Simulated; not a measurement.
Species: Rf+. Configuration: [Rn] 5f13 6d1 7s2 7p1 (not the ground configuration). All-electron calculation, Dirac Kohn-Sham, PBE, spin-unpolarised, spherical densities, point nucleus; open shells are shared between the two j in proportion to 2j + 1. Program: a radial shooting solver on a logarithmic mesh with Libxc functionals.

Normalised radial functions P(r) = r R(r) (large component), r in bohr:

```
   r/bohr * 7p3/2 (the largest magnitude, 0.573, reaches the edge; | marks zero)
 0.001771                             *
 0.002078                             *
 0.002458                             *
 0.002885                             *
 0.003385                             *
 0.004005                             *
   0.0047                             *
 0.005515                             |*
 0.006472                             |*
 0.007656                             |*
 0.008984                             |*
  0.01054                             |*
  0.01237                             | *
  0.01464                             | *
  0.01718                             | *
  0.02016                             |  *
  0.02365                             |  *
  0.02798                             |  *
  0.03283                             |  *
  0.03853                             | *
  0.04558                             |*
  0.05349                             *
  0.06277                            *|
  0.07366                          *  |
  0.08714                         *   |
   0.1023                         *   |
     0.12                          *  |
   0.1408                            *|
   0.1666                             | *
   0.1955                             |   *
   0.2294                             |    *
   0.2714                             |   *
   0.3185                             |*
   0.3737                          *  |
   0.4386                      *      |
   0.5188                     *       |
   0.6088                        *    |
   0.7144                             *
   0.8384                             |     *
   0.9918                             |          *
    1.164                             |            *
    1.366                             |          *
    1.603                             |    *
    1.896                          *  |
    2.225                 *           |
    2.611         *                   |
    3.089    *                        |
    3.625  *                          |
    4.253    *                        |
    4.991        *                    |
    5.905              *              |
    6.929                    *        |
    8.131                        *    |
    9.542                           * |
    11.29                            *|
    13.25                             *
```

7p3/2: eigenvalue -7.249 eV, 5 radial nodes at r = 0.0534, 0.149, 0.333, 0.718, 1.79 bohr, <r> = 4.12 bohr, 90 % of the charge inside 5.98 bohr.

The calculation behind this took 0.27 s of wall time on one thread (processor not recorded).
